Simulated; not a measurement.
Reactions of CH4BFOSi, SMILES `F[SiH]1BCO1`.

Isolated molecules relaxed with PBE0-D4/def2-TZVP; ΔE leaves out vibrations. CCSD(T)/CBS is the MP2 limit (def2-TZVPP, def2-QZVPP) plus CCSD(T) − MP2 in def2-TZVPP, frozen cores. This one scheme is used for every species, atoms too. No spin–orbit coupling; open shells (•) take unrestricted orbitals. Spin–orbit coupling would lower the free atoms: a little for B, C, F, O, Si.

| reaction | HF/CBS(def2) (kJ/mol) |
| --- | --- |
| `F[SiH]1BCO1` + HCl → `Cl[SiH]1BCO1` + H–F | 55 |
| `F[SiH]1BCO1` → B• + C• + F• + 4 H• + O• + Si• | 2565 |
| `F[SiH]1BCO1` → `FC1([SiH3])BO1` | 215 |
| `F[SiH]1BCO1` + H₂ → `B1CO[SiH2]1` + H–F | 132 |

(1) Give the CCSD(T)/CBS values in the same order. (Estimate.)

Largest T1 diagnostic: 0.016, for `FC1([SiH3])BO1`.

Results:

(1) Computed: 37, 3475, 199, 129 kJ/mol.

Wall-clock times of runs on species here: PBE0-D4/def2-TZVP vibrational analysis (6 runs), 0.15 s to 2.8 min each. They ran on 2 threads of various Arm Neoverse and Intel Xeon processors (where recorded). Some shared hosts; development build.
